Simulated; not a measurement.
Born–Oppenheimer molecular dynamics of C₂H₇BSSi (12 atoms, charge 0, multiplicity 1). It goes on from the last frame of an earlier run, with new velocities.

The calculation used RKS PBE0-D4/STO-3G.

```
ensemble        : NVT, Langevin thermostat
time step       : 0.25 fs
steps asked     : 250
set temperature : 700 K
friction        : 0.01 /fs
seed            : 483056
```

Frames 5 fs apart, positions in Å, forces in eV/Å.

Velocities at 0.0 fs (Å/ps):

```
B -4.14 7.17 0.44
Si 7.67 1.30 7.42
C 1.17 8.30 3.19
C -9.51 -6.07 -10.07
S 1.05 -3.59 -3.16
H -4.17 20.54 0.43
H 4.05 -2.98 -6.35
H 7.59 41.63 -1.10
H -70.87 -12.83 -17.29
H -29.04 -17.53 -2.98
H -7.47 -32.84 6.40
H -3.37 -21.36 -8.02
```

```xyz
12
Properties=species:S:1:pos:R:3:forces:R:3 time_fs=0.0 energy_less_start_eV=0.000 T=642
B -0.569 1.959 -0.223 -0.79 0.99 0.84
Si 0.050 0.144 -0.245 0.39 0.15 1.07
C 0.855 -0.611 1.275 -0.39 -0.87 -1.31
C -0.899 -1.085 -1.223 -0.10 2.81 -1.24
S 0.579 -0.534 -2.150 0.05 -0.61 -0.20
H -0.423 2.628 0.785 -0.04 -0.53 -1.24
H -1.192 2.430 -1.139 0.62 -0.34 0.68
H 0.120 -1.021 1.950 -0.67 0.09 0.44
H 1.460 0.080 1.806 0.87 0.91 0.72
H 1.456 -1.472 0.988 0.40 0.00 -0.14
H -0.985 -2.086 -0.950 0.04 -2.38 0.77
H -1.836 -0.686 -1.600 -0.37 -0.23 -0.39
12
Properties=species:S:1:pos:R:3:forces:R:3 time_fs=5.0 energy_less_start_eV=0.303 T=473
B -0.588 2.007 -0.218 0.76 -1.91 0.60
Si 0.090 0.155 -0.213 -2.17 0.39 -2.29
C 0.848 -0.589 1.262 0.13 1.32 2.78
C -0.932 -1.118 -1.269 0.22 -0.15 0.72
S 0.575 -0.549 -2.161 -0.33 -0.46 0.54
H -0.421 2.711 0.670 0.23 0.52 0.73
H -1.164 2.424 -1.100 -0.64 0.35 -1.14
H 0.063 -0.868 1.992 -0.02 -0.19 -0.59
H 1.379 0.248 1.870 0.07 -2.22 -1.54
H 1.372 -1.521 1.005 0.71 0.61 0.49
H -0.975 -2.222 -0.919 0.21 2.10 -0.68
H -1.906 -0.786 -1.713 0.84 -0.37 0.38
12
Properties=species:S:1:pos:R:3:forces:R:3 time_fs=10.0 energy_less_start_eV=0.336 T=376
B -0.597 2.026 -0.205 0.21 0.40 -0.43
Si 0.112 0.178 -0.203 -2.68 -0.18 -3.62
C 0.853 -0.550 1.270 -1.24 -2.83 0.10
C -0.942 -1.146 -1.297 1.87 3.05 0.71
S 0.572 -0.560 -2.165 -0.40 -0.25 0.79
H -0.375 2.857 0.638 -0.13 -0.90 -0.40
H -1.182 2.464 -1.172 0.44 -0.70 0.85
H 0.000 -0.791 1.919 0.33 -0.14 0.22
H 1.442 0.127 1.773 1.84 2.12 1.60
H 1.444 -1.470 1.141 -0.32 0.29 -0.26
H -0.964 -2.157 -0.960 0.30 -1.25 0.48
H -1.890 -0.889 -1.765 -0.22 0.40 -0.04
12
Properties=species:S:1:pos:R:3:forces:R:3 time_fs=15.0 energy_less_start_eV=0.420 T=370
B -0.598 2.050 -0.190 1.11 -0.92 0.22
Si 0.113 0.204 -0.227 -1.82 -0.63 -1.98
C 0.863 -0.532 1.293 2.50 1.67 1.55
C -0.915 -1.121 -1.307 0.38 -0.89 1.57
S 0.570 -0.568 -2.170 0.38 0.22 0.24
H -0.367 2.878 0.627 -0.15 -0.51 -0.11
H -1.142 2.378 -1.152 -0.52 0.27 -0.42
H 0.008 -0.777 1.929 0.34 0.18 0.68
H 1.629 0.208 1.800 -2.49 -1.28 -0.83
H 1.498 -1.413 1.233 -0.33 -0.63 -0.79
H -0.910 -2.236 -0.956 0.08 2.37 -0.55
H -1.887 -0.895 -1.798 0.52 0.15 0.41
12
Properties=species:S:1:pos:R:3:forces:R:3 time_fs=20.0 energy_less_start_eV=0.133 T=561
B -0.592 2.046 -0.174 0.02 -1.56 -1.73
Si 0.092 0.225 -0.267 -0.35 -1.22 0.84
C 0.899 -0.509 1.323 -2.75 -1.63 -1.18
C -0.881 -1.091 -1.282 0.27 2.85 0.29
S 0.570 -0.570 -2.174 1.07 0.63 -0.37
H -0.411 2.814 0.648 0.12 0.61 0.84
H -1.153 2.333 -1.167 -0.14 0.41 0.32
H 0.102 -0.736 2.075 0.47 0.26 -0.72
H 1.516 0.201 1.765 1.81 1.69 1.03
H 1.438 -1.452 1.179 0.14 0.21 -0.25
H -0.829 -2.086 -0.986 -0.14 -2.41 1.11
H -1.836 -0.844 -1.724 -0.53 0.18 -0.18
12
Properties=species:S:1:pos:R:3:forces:R:3 time_fs=25.0 energy_less_start_eV=0.419 T=429
B -0.596 2.004 -0.168 -0.24 2.23 0.57
Si 0.072 0.243 -0.297 1.45 -1.28 2.86
C 0.915 -0.502 1.336 0.90 2.49 -1.08
C -0.854 -1.032 -1.246 -1.51 -2.39 0.62
S 0.582 -0.573 -2.185 1.01 0.69 -0.39
H -0.421 2.829 0.770 -0.31 -1.71 -1.70
H -1.186 2.363 -1.135 0.07 0.20 0.54
H 0.222 -0.687 2.153 -0.72 -0.15 -0.10
H 1.639 0.305 1.786 -1.04 -2.26 -1.33
H 1.374 -1.466 1.054 0.47 0.54 0.47
H -0.804 -2.130 -0.877 -0.56 2.16 -0.50
H -1.847 -0.737 -1.646 0.48 -0.54 0.05
12
Properties=species:S:1:pos:R:3:forces:R:3 time_fs=30.0 energy_less_start_eV=0.328 T=521
B -0.620 1.977 -0.163 -0.60 -0.54 -1.76
Si 0.066 0.253 -0.306 2.33 -0.77 2.67
C 0.927 -0.457 1.312 -2.19 -1.34 -1.50
C -0.843 -1.010 -1.210 -0.42 1.18 -1.15
S 0.601 -0.575 -2.199 0.23 0.22 0.53
H -0.518 2.635 0.711 0.46 1.44 2.29
H -1.231 2.408 -1.025 -0.53 0.38 -0.84
H 0.242 -0.665 2.182 0.43 0.32 -1.24
H 1.709 0.139 1.668 1.53 1.78 0.69
H 1.418 -1.395 1.037 -0.20 -0.34 0.06
H -0.897 -1.955 -0.783 0.06 -2.52 0.92
H -1.791 -0.721 -1.603 -1.11 0.19 -0.69
12
Properties=species:S:1:pos:R:3:forces:R:3 time_fs=35.0 energy_less_start_eV=0.383 T=512
B -0.643 1.965 -0.172 -1.71 3.03 1.50
Si 0.072 0.267 -0.284 2.11 -0.72 0.30
C 0.943 -0.422 1.250 2.73 0.05 -0.11
C -0.856 -0.993 -1.196 -1.73 -2.32 -0.22
S 0.629 -0.572 -2.203 -0.67 -0.03 1.56
H -0.569 2.574 0.917 0.06 -0.88 -1.87
H -1.367 2.483 -0.990 0.88 -0.53 0.54
H 0.259 -0.588 2.087 -0.04 0.19 0.09
H 1.885 0.131 1.617 -2.17 -0.11 -0.56
H 1.424 -1.389 1.020 -0.75 -0.15 -0.15
H -0.939 -2.018 -0.633 0.30 1.98 -1.69
H -1.833 -0.701 -1.679 0.98 -0.52 0.61
12
Properties=species:S:1:pos:R:3:forces:R:3 time_fs=40.0 energy_less_start_eV=0.301 T=573
B -0.691 1.999 -0.157 -0.10 -1.40 -0.73
Si 0.087 0.288 -0.259 0.30 -0.77 -2.58
C 0.997 -0.407 1.182 -2.35 -2.24 0.20
C -0.897 -1.005 -1.195 2.88 2.23 -0.82
S 0.645 -0.568 -2.186 -1.52 0.08 1.90
H -0.600 2.392 0.866 0.20 1.65 2.30
H -1.404 2.497 -0.890 -0.39 0.48 -0.94
H 0.273 -0.475 2.015 0.38 0.02 -0.17
H 1.781 0.195 1.507 2.08 1.25 0.65
H 1.327 -1.448 0.984 0.11 0.75 0.07
H -0.855 -1.931 -0.706 -0.29 -2.16 0.58
H -1.814 -0.742 -1.661 -1.30 0.11 -0.47
12
Properties=species:S:1:pos:R:3:forces:R:3 time_fs=45.0 energy_less_start_eV=0.326 T=452
B -0.746 2.030 -0.139 0.02 0.18 1.82
Si 0.096 0.303 -0.247 -0.95 -0.65 -3.28
C 1.042 -0.407 1.134 -0.01 2.27 2.15
C -0.903 -1.009 -1.203 0.57 -0.69 -0.08
S 0.649 -0.569 -2.154 -1.53 0.31 1.24
H -0.599 2.509 0.977 -0.30 -0.02 -1.46
H -1.487 2.534 -0.913 0.49 -0.21 0.16
H 0.304 -0.415 1.959 0.53 -0.13 0.12
H 1.850 0.356 1.448 -0.94 -2.25 -0.55
H 1.302 -1.444 0.957 0.98 -0.12 -0.05
H -0.862 -2.066 -0.779 -0.26 1.46 -0.53
H -1.917 -0.786 -1.661 1.40 -0.15 0.46
12
Properties=species:S:1:pos:R:3:forces:R:3 time_fs=50.0 energy_less_start_eV=0.055 T=558
B -0.793 2.071 -0.113 0.84 -1.40 0.10
Si 0.086 0.311 -0.256 -1.24 -0.36 -2.01
C 1.076 -0.386 1.109 -0.76 -1.26 0.98
C -0.888 -1.015 -1.214 1.11 0.49 0.30
S 0.644 -0.569 -2.121 -0.93 0.55 0.16
H -0.647 2.654 0.881 -0.07 0.38 0.21
H -1.468 2.489 -0.958 -0.18 0.16 -0.26
H 0.410 -0.405 1.981 0.29 -0.13 0.24
H 1.882 0.273 1.341 1.13 0.46 0.37
H 1.445 -1.427 0.955 -0.21 0.95 -0.13
H -0.921 -2.049 -0.921 0.45 -0.78 0.89
H -1.881 -0.824 -1.586 -0.43 0.92 -0.86
12
Properties=species:S:1:pos:R:3:forces:R:3 time_fs=55.0 energy_less_start_eV=0.085 T=477
B -0.826 2.088 -0.082 0.67 -0.70 -1.34
Si 0.062 0.304 -0.286 -0.59 0.50 1.14
C 1.109 -0.377 1.095 1.41 0.31 1.55
C -0.864 -1.030 -1.214 -1.21 -0.94 0.31
S 0.634 -0.566 -2.086 0.40 0.58 -1.42
H -0.694 2.837 0.819 -0.08 -0.36 0.01
H -1.420 2.461 -1.050 0.10 -0.14 0.73
H 0.574 -0.450 2.071 0.26 0.01 -0.76
H 2.020 0.240 1.295 -0.97 0.09 -0.16
H 1.582 -1.349 0.896 -0.75 -0.16 -0.29
H -0.851 -2.114 -0.918 -0.28 1.19 0.21
H -1.867 -0.736 -1.625 1.03 -0.37 0.00
```

Of the whole run (62 fs, mean temperature of the second half 463 K): The mean temperature of the second half is 34 % below the set value. A run of 0.062 ps of so small a system gives no equilibrium averages. Limits of this set-up: minimal basis.

Run time: 3.1 min on 1 thread of AMD EPYC 9R45 96-Core Processor (Zen 5) (shared host), peak memory 0.12 GiB.
